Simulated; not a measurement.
Pa I, 91 electrons, occupied as [Rn] 5f2 6d1 7s2.

Method: Dirac Kohn-Sham, PBE, spin-unpolarised, spherical densities, point nucleus; open shells fill j = l - 1/2 first; computed with a radial shooting solver on a logarithmic mesh with Libxc functionals.

Energy parts (hartree):
total: -27302.0455
kinetic: 33310.0692
electron-nucleus: -70348.8423
Hartree: 10205.8719
exchange-correlation: -469.1444

Orbitals (lengths in bohr, moments of r in powers of bohr; r(max) is where P^2 peaks; r(90%) holds 90 % of the orbital's charge):
| orbital | occ. | eigenvalue (hartree) | r(90%) | <r^2> | r(max) |
|---|---|---|---|---|---|
| 1s1/2 | 2 | -4145.081 | 0.0256 | 0.0002695 | 0.008271 |
| 2s1/2 | 2 | -770.8530 | 0.0908 | 0.003980 | 0.04933 |
| 2p1/2 | 2 | -742.8412 | 0.0788 | 0.002751 | 0.03532 |
| 2p3/2 | 4 | -609.5293 | 0.0922 | 0.003918 | 0.04413 |
| 3s1/2 | 2 | -193.8000 | 0.221 | 0.02575 | 0.1392 |
| 3p1/2 | 2 | -181.1173 | 0.213 | 0.02317 | 0.1290 |
| 3p3/2 | 4 | -150.4898 | 0.238 | 0.02932 | 0.1465 |
| 3d3/2 | 4 | -130.4102 | 0.213 | 0.02203 | 0.1128 |
| 3d5/2 | 6 | -124.1643 | 0.220 | 0.02367 | 0.1174 |
| 4s1/2 | 2 | -48.98606 | 0.466 | 0.1198 | 0.3101 |
| 4p1/2 | 2 | -43.29983 | 0.470 | 0.1198 | 0.3062 |
| 4p3/2 | 4 | -35.36106 | 0.521 | 0.1476 | 0.3404 |
| 4d3/2 | 4 | -26.30547 | 0.531 | 0.1476 | 0.3284 |
| 4d5/2 | 6 | -24.84203 | 0.546 | 0.1566 | 0.3383 |
| 4f5/2 | 6 | -12.95389 | 0.559 | 0.1518 | 0.2888 |
| 4f7/2 | 8 | -12.57669 | 0.567 | 0.1563 | 0.2931 |
| 5s1/2 | 2 | -10.76196 | 0.964 | 0.5211 | 0.6473 |
| 5p1/2 | 2 | -8.58037 | 1.01 | 0.5690 | 0.6672 |
| 5p3/2 | 4 | -6.73467 | 1.13 | 0.7023 | 0.7391 |
| 5d3/2 | 4 | -3.55251 | 1.30 | 0.9035 | 0.8027 |
| 5d5/2 | 6 | -3.28060 | 1.34 | 0.9623 | 0.8265 |
| 6s1/2 | 2 | -1.65981 | 2.15 | 2.560 | 1.387 |
| 6p1/2 | 2 | -1.03859 | 2.45 | 3.247 | 1.518 |
| 6p3/2 | 4 | -0.74021 | 2.81 | 4.242 | 1.713 |
| 7s1/2 | 2 | -0.15083 | 6.08 | 19.55 | 3.575 |
| 6d3/2 | 1 | -0.09361 | 5.14 | 12.66 | 2.414 |
| 5f5/2 | 2 | -0.08725 | 2.67 | 3.335 | 1.105 |
| 6d5/2 | 0 | -0.07701 | 5.53 | 14.54 | 2.547 |
| 5f7/2 | 0 | -0.06195 | 2.83 | 3.709 | 1.128 |

The highest occupied level is 5f5/2 at -2.374 eV. Summed over all electrons, <r^2> = 106.6 bohr^2, which gives a Langevin (diamagnetic) susceptibility term of -84.4 x 10^-6 cm^3/mol.

Run time: the run behind this needed 0.3 s on one thread (processor not recorded).
